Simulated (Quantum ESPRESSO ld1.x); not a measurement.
The numbers below are computed, except where a source is named.
Species: Fr2+. Configuration: [Hg] 6p5. Code: ld1.x of Quantum ESPRESSO 7.5. Model: scalar-relativistic Kohn-Sham, LDA (Slater exchange, Perdew-Wang correlation), spin-polarised, spherical densities, point nucleus; open shells are filled with parallel spins first.

Radial electron density D(r) = 4 pi r^2 rho(r):

| r (bohr) | D(r) (e/bohr) | spin D(r) |
|---|---|---|
| 0.002812 | 59.62 | -0.00000590 |
| 0.003872 | 81.00 | 0.0000850 |
| 0.00529 | 102.2 | 0.000351 |
| 0.007285 | 118.7 | 0.00106 |
| 0.01003 | 123.4 | 0.00274 |
| 0.01371 | 116.2 | 0.00602 |
| 0.01888 | 109.0 | 0.0115 |
| 0.02579 | 121.6 | 0.0172 |
| 0.03551 | 154.0 | 0.0174 |
| 0.0489 | 167.0 | 0.00649 |
| 0.06681 | 142.1 | -0.00181 |
| 0.09201 | 136.7 | 0.0179 |
| 0.1267 | 159.6 | 0.0319 |
| 0.1731 | 124.3 | 0.000850 |
| 0.2384 | 94.67 | 0.0357 |
| 0.3257 | 111.1 | 0.0534 |
| 0.4485 | 71.80 | 0.00259 |
| 0.6176 | 36.65 | 0.145 |
| 0.8437 | 28.70 | 0.0572 |
| 1.162 | 15.17 | 0.0665 |
| 1.587 | 7.634 | 0.544 |
| 2.186 | 4.070 | 0.592 |
| 3.01 | 1.209 | 0.209 |
| 4.113 | 0.1462 | 0.0250 |
| 5.664 | 0.004705 | 0.000705 |

D(r) has 4 maxima, at r = 0.00956, 0.0459, 0.128, 0.320 bohr, and minima at 0.0189, 0.0810, 0.227 bohr, inside which lie 1.86, 10.89, 30.01 electrons.

Cost: the run behind this took 1 s of wall time on one thread of Intel Xeon at 2.6 GHz. The host was shared with other jobs, which can slow a run.
